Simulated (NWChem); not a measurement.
System meant: CH8GaP; SMILES of its parts P.[CH3][GaH2]

NWChem input:

```
start job
memory heap 200 mb stack 900 mb global 1100 mb
geometry units angstroms noautoz
  Ga    -0.601979     0.674425     0.015428
  H     -1.432215     0.610378     1.372244
  H     -1.408406     0.550972    -1.351744
  C      1.190166     1.557805     0.013022
  H      1.039912     2.657996     0.009772
  H      1.783708     1.302696    -0.887782
  H      1.782966     1.308971     0.916137
  P      0.117174    -1.789150     0.074897
  H      0.897083    -2.286566     1.167913
  H      0.918554    -2.333175    -0.979679
  H     -0.886855    -2.808470     0.086903
end
basis spherical
  * library def2-svp
end
dft
  xc xpbe96 cpbe96
  iterations 4
  mulliken
end
task dft energy
```

End of the output:

```
    Atom       Charge   Shell Charges
 -----------   ------   -------------------------------------------------------
    1 Ga  31    31.11   2.00  2.00  1.94  0.71  0.32  5.99  5.84  1.15  0.88  7.73  2.04  0.51
    2 H    1     1.09   0.59  0.47  0.02
    3 H    1     1.09   0.59  0.47  0.02
    4 C    6     6.25   1.96  0.59  0.34  1.85  1.47  0.04
    5 H    1     0.95   0.62  0.27  0.07
    6 H    1     0.96   0.62  0.27  0.07
    7 H    1     0.96   0.62  0.27  0.07
    8 P   15    14.51   2.00  1.94  0.86  0.46  5.80  1.54  1.77  0.13
    9 H    1     1.02   0.63  0.35  0.05
   10 H    1     1.02   0.63  0.35  0.05
   11 H    1     1.02   0.63  0.35  0.05

 center of mass
 --------------
 x =  -0.10295595 y =   0.06684201 z =  -0.00005338

 moments of inertia (a.u.)
 ------------------
         703.634664053673          -0.000000000000          -0.000000000000
          -0.000000000000         214.913517419626          -0.000000000000
          -0.000000000000          -0.000000000000         863.507939249513

     Multipole analysis of the density
     ---------------------------------

     L   x y z        total         alpha         beta         nuclear
     -   - - -        -----         -----         ----         -------
     0   0 0 0     -0.000000    -30.000000    -30.000000     60.000000

     1   1 0 0      0.540348      0.270174      0.270174     -0.000000
     1   0 1 0     -1.370471     -0.685235     -0.685235      0.000000
     1   0 0 1      0.000159      0.000080      0.000080     -0.000000

     2   2 0 0    -31.680301    -75.060702    -75.060702    118.441103
     2   1 1 0     -0.344445     -6.041435     -6.041435     11.738425
     2   1 0 1     -0.000349     -0.002735     -0.002735      0.005121
     2   0 2 0    -24.800218   -202.003632   -202.003632    379.207046
     2   0 1 1      0.001573     -0.001503     -0.001503      0.004578
     2   0 0 2    -31.515671    -29.411059    -29.411059     27.306447

 ------------------------------------------------------------------------
 dft energy failed                                                                                  0
 ------------------------------------------------------------------------
 ------------------------------------------------------------------------
  current input line :
    24: task dft energy
 ------------------------------------------------------------------------
 ------------------------------------------------------------------------
 This type of error is most commonly associated with calculations not reaching convergence criteria
 ------------------------------------------------------------------------
 For more information see the NWChem manual at https://nwchemgit.github.io

0:dft energy failed:Received an Error in Communication
```

Q: Find the fault in this run and fix the input.

A: The run did not converge; its last values are not results. Cause: the SCF was allowed too few iterations. This input runs:
```
start job
memory heap 200 mb stack 900 mb global 1100 mb
geometry units angstroms noautoz
  Ga    -0.601979     0.674425     0.015428
  H     -1.432215     0.610378     1.372244
  H     -1.408406     0.550972    -1.351744
  C      1.190166     1.557805     0.013022
  H      1.039912     2.657996     0.009772
  H      1.783708     1.302696    -0.887782
  H      1.782966     1.308971     0.916137
  P      0.117174    -1.789150     0.074897
  H      0.897083    -2.286566     1.167913
  H      0.918554    -2.333175    -0.979679
  H     -0.886855    -2.808470     0.086903
end
basis spherical
  * library def2-svp
end
dft
  xc xpbe96 cpbe96
  iterations 150
  mulliken
end
task dft energy
```
It converges to -2308.18574 Ha (PBE/def2-SVP).
